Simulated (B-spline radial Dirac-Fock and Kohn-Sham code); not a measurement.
**Photoemission from At⁵⁺ at 2280 eV, detector at θ = 45°, φ = 0°**

System: astatine as At⁵⁺, configuration [Xe] 4f14 5d10 6s2. Method: Dirac-Hartree-Slater photoionisation with a Latter tail; cross sections with all multipoles, angular parameters from the dipole term and its interference with E2. Computed with a radial B-spline solver. Thresholds are orbital energies of the model. For linearly polarised light dσ/dΩ = σ/(4π) [1 + β P₂(cos θ) + (δ + γ cos²θ) sin θ cos φ], with θ from the polarisation vector and φ the angle between the beam and the projection of the electron momentum on the plane normal to the polarisation. The dipole factor is 1 + βP₂ and the non-dipole term is the rest of the bracket. Open shells are filled statistically over j.

| subshell | threshold (eV) | σ (kb) | β | γ | δ | dipole factor | non-dipole term | dσ/dΩ (kb/sr) |
| --- | --- | --- | --- | --- | --- | --- | --- | --- |
| 4s | 1079.9 | 15.7 | 1.81 | 0.68 | 0.000 | 1.452 | +0.241 | 2.12 |
| 4p1/2 | 949.2 | 18.6 | 1.52 | 0.44 | 0.007 | 1.380 | +0.159 | 2.28 |
| 4p3/2 | 799.8 | 49.5 | 1.49 | 0.20 | 0.003 | 1.373 | +0.074 | 5.70 |
| 4d3/2 | 585.1 | 63.6 | 1.23 | -0.06 | 0.013 | 1.308 | -0.011 | 6.56 |
| 4d5/2 | 557.0 | 90.5 | 1.31 | -0.05 | 0.013 | 1.327 | -0.009 | 9.49 |
| 4f5/2 | 275.6 | 47.4 | 1.07 | 0.35 | 0.107 | 1.267 | +0.201 | 5.54 |
| 4f7/2 | 268.8 | 59.7 | 1.06 | 0.37 | 0.107 | 1.265 | +0.207 | 6.99 |
| 5s | 253.9 | 4.26 | 1.84 | 0.45 | -0.001 | 1.459 | +0.157 | 0.548 |
| 5p1/2 | 206.3 | 4.54 | 1.67 | 0.22 | -0.006 | 1.417 | +0.074 | 0.539 |
| 5p3/2 | 175.0 | 10.8 | 1.62 | 0.08 | -0.003 | 1.404 | +0.027 | 1.23 |
| 5d3/2 | 105.8 | 9.63 | 1.35 | -0.03 | 0.016 | 1.338 | +0.001 | 1.03 |
| 5d5/2 | 101.4 | 13.5 | 1.39 | -0.01 | 0.015 | 1.349 | +0.006 | 1.45 |
| 6s | 74.60 | 0.861 | 1.84 | 0.41 | -0.002 | 1.460 | +0.143 | 0.110 |
